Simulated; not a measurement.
Results of a calculation; reference values are marked as such.
Coulomb parameter of the 6d shell of the hassium ion Hs3+ in the model configuration [Rn] 5f14 6d3 7s1 7p1, as a second difference U = [E(n + 0.5) + E(n - 0.5) - 2 E(n)] / (0.5)^2 with all orbitals relaxed. "Bare": the charge of the atom changes with n. "Screened": the 7p shell takes up the change at fixed total charge, which measures U(6d,6d) + U(7p,7p) - 2 U(6d,7p). Code: a radial shooting solver on a logarithmic mesh with Libxc functionals. Model: scalar-relativistic Kohn-Sham, SCAN, spin-unpolarised, spherical densities, finite nucleus; meta-GGA in the generalised Kohn-Sham scheme; Fermi nuclear charge, rms radius 5.97 fm (estimated from 0.836 A^(1/3) + 0.57 fm).

case                       configuration  E - E(n) (eV)
start              [Rn] 5f14 6d3 7s1 7p1          0.000
bare +0.5        [Rn] 5f14 6d3.5 7s1 7p1        -17.386
bare -0.5        [Rn] 5f14 6d2.5 7s1 7p1         20.279
screened +0.5  [Rn] 5f14 6d3.5 7s1 7p0.5         -7.031
screened -0.5  [Rn] 5f14 6d2.5 7s1 7p1.5          7.339

U(bare) = 11.570 eV, U(screened by 7p) = 1.231 eV, against the Slater integral F0(6d,6d) = 13.956 eV with frozen orbitals.

Time and hardware: 5 timed runs behind this needed 0.17 s of wall time each, on one thread (processor not recorded).
